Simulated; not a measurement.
Species: the roentgenium ion Rg0.5+. Configuration: [Rn] 5f14 6d10 7s(up 0.25, down 0.25) (fractional occupations, a model configuration).

Calculated with a radial shooting solver on a logarithmic mesh with Libxc functionals: scalar-relativistic Kohn-Sham, PBE, spin-polarised, spherical densities, finite nucleus; Fermi nuclear charge, rms radius 6.05 fm (estimated from 0.836 A^(1/3) + 0.57 fm).

Energy parts (eV):
| part | energy |
|---|---|
| total | -1245763.41 |
| kinetic | 1635529.67 |
| electron-nucleus | -3308098.03 |
| Hartree | 445058.75 |
| exchange-correlation | -18253.81 |

Orbitals (lengths in bohr, moments of r in powers of bohr; <r^-3> diverges for s and p1/2; r(90%) holds 90 % of the orbital's charge):
| orbital | occ. | eigenvalue (eV) | <r^-3> | r(90%) | <1/r> |
|---|---|---|---|---|---|
| 1s | 2 | -187484.6 | - | 0.0190 | 182.7 |
| 2s | 2 | -37991.36 | - | 0.0663 | 43.15 |
| 2p | 6 | -28736.60 | 111200 | 0.0692 | 30.99 |
| 3s | 2 | -10152.11 | - | 0.161 | 15.41 |
| 3p | 6 | -7679.625 | 29140 | 0.178 | 12.12 |
| 3d | 10 | -6147.408 | 2592 | 0.169 | 10.92 |
| 4s | 2 | -2880.378 | - | 0.333 | 6.739 |
| 4p | 6 | -2080.061 | 8422 | 0.376 | 5.502 |
| 4d | 10 | -1496.912 | 705.6 | 0.397 | 4.924 |
| 4f | 14 | -951.3153 | 165.5 | 0.390 | 4.566 |
| 5s | 2 | -737.0218 | - | 0.649 | 3.186 |
| 5p | 6 | -471.7090 | 2383 | 0.754 | 2.612 |
| 5d | 10 | -260.6118 | 175.5 | 0.868 | 2.227 |
| 5f | 14 | -67.3742 | 29.27 | 1.10 | 1.779 |
| 6s | 2 | -130.0724 | - | 1.34 | 1.436 |
| 6p | 6 | -60.3998 | 456.2 | 1.71 | 1.096 |
| 6d | 10 | -10.5486 | 17.12 | 2.81 | 0.7117 |
| 7s | 0.5 | -12.2145 | - | 3.68 | 0.5062 |

The highest occupied level is 6d at -10.549 eV. Summed over all electrons, <r^2> = 72.41 bohr^2, which gives a Langevin (diamagnetic) susceptibility term of -57.4 x 10^-6 cm^3/mol. The density falls to 0.001 e/bohr^3 at r = 4.18 bohr. The electron density at the nucleus is 3.697e+07 e/bohr^3 (large components only).

Time and hardware: the calculation behind this took 0.35 s of wall time on one thread (processor not recorded).
